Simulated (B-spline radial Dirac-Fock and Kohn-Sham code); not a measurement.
Method: multi-electron Dirac-Fock with separately optimised hole states, Breit and Lamb-shift corrections added in first order. Computed with a radial finite-basis atomic code. Free neutral atoms.

Question: Order these X-ray lines by photon energy, lowest first.
A. Pr Lα2
B. Ti Kα1
C. Eu Lη
D. I Lℓ
E. Bk Mα1
F. Rh Lℓ

Answer: F (2374.5 eV), D (3482.5 eV), E (3631.7 eV), B (4509.5 eV), A (5013.5 eV), C (5811.6 eV).
